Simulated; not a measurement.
The numbers below are computed, except where a source is named.
Zr II, 39 electrons, occupied as [Kr] 5s2 4d(up 1, down 0) (not the ground configuration).

Level of theory: scalar-relativistic Kohn-Sham, r2SCAN, spin-polarised, spherical densities, finite nucleus; meta-GGA in the generalised Kohn-Sham scheme; Fermi nuclear charge, rms radius 4.2694 fm (a radial shooting solver on a logarithmic mesh with Libxc functionals).

Energy parts (hartree):
part                       energy
total                 -3598.76202
kinetic                3700.42895
electron-nucleus      -8650.64551
Hartree                1465.47032
exchange-correlation   -114.01578

Orbitals (lengths in bohr, moments of r in powers of bohr; r(max) is where P^2 peaks):
orbital  occ.  eigenvalue (hartree)     <r^2>      <r^4>      <r>   r(max)
1s up       1             -656.9394  0.001854  8.892e-06  0.03707  0.02414
1s down     1             -656.9397  0.001854  8.892e-06  0.03707  0.02414
2s up       1             -91.77971   0.03113   0.001673   0.1625   0.1369
2s down     1             -91.77500   0.03113   0.001673   0.1625   0.1369
2p up       3             -81.79642   0.02455   0.001204   0.1417   0.1095
2p down     3             -81.79312   0.02455   0.001204   0.1417   0.1095
3s up       1             -15.54897    0.2398    0.08960   0.4573   0.4075
3s down     1             -15.54713    0.2398    0.08959   0.4574   0.4075
3p up       3             -12.26275    0.2481     0.1013   0.4614   0.4019
3p down     3             -12.26043    0.2481     0.1013   0.4614   0.4020
3d up       5              -6.88897    0.2477     0.1218   0.4525   0.3485
3d down     5              -6.88479    0.2476     0.1216   0.4525   0.3485
4s up       1              -2.43950     1.662      4.190    1.211    1.078
4s down     1              -2.41367     1.649      4.124    1.207    1.075
4p up       3              -1.59825     2.108      7.080    1.357    1.176
4p down     3              -1.56721     2.089      6.974    1.351    1.173
4d up       1              -0.45494     4.834      44.97    2.006    1.531
4d down     0              -0.41850     5.083      51.63    2.045    1.520
5s up       1              -0.41609     12.15      217.9    3.290    2.931
5s down     1              -0.40004     12.86      245.1    3.385    2.986

The highest occupied level is 5s down at -10.886 eV. The configuration is held as typed, so some empty levels lie below it. The electron density at the nucleus is 7.606e+04 e/bohr^3 (large components only). Summed over all electrons, <r^2> = 50.40 bohr^2, which gives a Langevin (diamagnetic) susceptibility term of -39.9 x 10^-6 cm^3/mol.

Time and hardware: the calculation behind this took 0.26 s of wall time on one thread (processor not recorded).
